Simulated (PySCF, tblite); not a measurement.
Structures optimised with GFN2-xTB, isolated species. One conformer each, none proved a minimum here. Atom numbers follow the mapped SMILES. Open shells are treated by occupation alone.

Problem. Order the C–N distances, shortest first.
A. N9–C10 in `[CH3:1][N:2]([CH3:3])[P:4]1[N:5]([CH3:6])[CH:7]=[CH:8][N:9]1[CH3:10]` with C1–N2–P4–N5 -132°
B. C5–N6 in `[CH2+:1][C:2]([C:3]#[C:4][C:5]#[N:6])[CH2:7][CH3:8]` (charge +1 and doublet state) with H–C1–C2–C3 180° and 0°, C1–C2–C7–C8 0°
C. C7–N8 in `[H]/[N:8]=[CH:7]/[CH2:6][C:5]#[C:4][C:3]#[C:2][CH3:1]` with C5–C6–C7–N8 -129°

Solution. B (1.149 Å), C (1.252 Å), A (1.439 Å).

- 1.149 Å: drawn triple, ends: carbon bonded to C and N; nitrogen bonded to C
- 1.252 Å: drawn double, imine carbon to imine nitrogen
- 1.439 Å: drawn single, ends: nitrogen bonded to 2 C and P; N-methyl carbon

Problem. Order the C–C distances, shortest first.
A. C2–C3 in `[F:1][CH:2]=[C:3]([F:4])[F:5]`
B. C2–C7 in `[S:1]=[C:2]1[CH+:3][CH:4][C@H:5]([Cl:6])[CH2:7]1` (charge +1 and doublet state)
C. C5–C6 in `[SiH3:1][N:2]([SiH3:3])[P:4]1[CH2:5][CH2:6][CH2:7]1` with Si1–N2–P4–C5 -137°, N2–P4–C5–C6 117°, P4–C5–C6–C7 -21°, C5–C6–C7–P4 21°, N2–P4–C7–C6 -117°
D. C5–C7 in `[CH2:1]=[CH:2]/[CH:3]=[CH:4]/[C:5](=[CH2:6])[C:7]#[N:8]` with C1–C2–C3–C4 180°, C3–C4–C5–C6 180°
E. C3–C4 in `[CH2+:1][C:2]([C:3]#[C:4][C:5]#[N:6])[CH2:7][CH3:8]` (charge +1 and doublet state) with H–C1–C2–C3 180° and 0°, C1–C2–C7–C8 0°
F. C2–C3 in `[H]/[N:8]=[CH:7]/[CH2:6][C:5]#[C:4][C:3]#[C:2][CH3:1]` with C5–C6–C7–N8 -129°

Solution. F (1.206 Å), E (1.220 Å), A (1.323 Å), D (1.421 Å), B (1.502 Å), C (1.533 Å).

- 1.206 Å: drawn triple, both ends alkyne carbon
- 1.220 Å: drawn triple, both ends carbon bonded to 2 C
- 1.323 Å: drawn double, vinylic C–F carbon to =CF2 carbon
- 1.421 Å: drawn single, fully substituted alkene carbon to nitrile carbon
- 1.502 Å: drawn single, ends: carbon bonded to 2 C and S; carbon bonded to 2 C and 2 H, in a 5-membered ring
- 1.533 Å: drawn single, sp3 carbon bound to phosphorus to four-membered-ring carbon, in a 4-membered ring

Problem. Order these C–C–N angles, narrowest first.
A. C6–C7–N8 in `[H]/[N:8]=[CH:7]/[CH2:6][C:5]#[C:4][C:3]#[C:2][CH3:1]` with C5–C6–C7–N8 -129°
B. C7–C8–N9 in `[CH3:1][N:2]([CH3:3])[P:4]1[N:5]([CH3:6])[CH:7]=[CH:8][N:9]1[CH3:10]` with C1–N2–P4–N5 -132°
C. C4–C5–N6 in `[CH2+:1][C:2]([C:3]#[C:4][C:5]#[N:6])[CH2:7][CH3:8]` (charge +1 and doublet state) with H–C1–C2–C3 180° and 0°, C1–C2–C7–C8 0°

Solution. B (112.0°), A (119.9°), C (179.9°).

All values are computed, not measured.
